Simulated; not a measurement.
Species: the protactinium ion Pa90+. Configuration: 2s1 (not the ground configuration). Method: scalar-relativistic Kohn-Sham, exchange-only r2SCAN, spin-polarised, spherical densities, finite nucleus; open shells are filled with parallel spins first (spin-orbit coupling, left out, can overturn this in heavy ions); meta-GGA in the generalised Kohn-Sham scheme; Fermi nuclear charge, rms radius 5.6995 fm; computed with a radial shooting solver on a logarithmic mesh with Libxc functionals.

Normalised radial functions P(r) = r R(r), r in bohr:

| r | 2s up |
|---|---|
| 0.0007295 | 0.9817 |
| 0.0009653 | 1.1810 |
| 0.001267 | 1.4006 |
| 0.001676 | 1.6494 |
| 0.002218 | 1.9106 |
| 0.002935 | 2.1633 |
| 0.003852 | 2.3674 |
| 0.005097 | 2.4816 |
| 0.006744 | 2.4234 |
| 0.008923 | 2.0991 |
| 0.01171 | 1.4403 |
| 0.0155 | 0.3590 |
| 0.0205 | -1.0795 |
| 0.02713 | -2.6557 |
| 0.03561 | -3.9120 |
| 0.04712 | -4.4358 |
| 0.06234 | -3.9142 |
| 0.08249 | -2.6105 |
| 0.1083 | -1.2698 |
| 0.1433 | -0.3943 |
| 0.1895 | -0.0699 |

2s up: eigenvalue -33148 eV, 1 radial node at r = 0.0167 bohr, <r> = 0.0552 bohr, 90 % of the charge inside 0.0857 bohr.

The run behind this took 0.02 s (wall time) on one thread of Arm Neoverse V2. The host was shared with other jobs, which can slow a run.
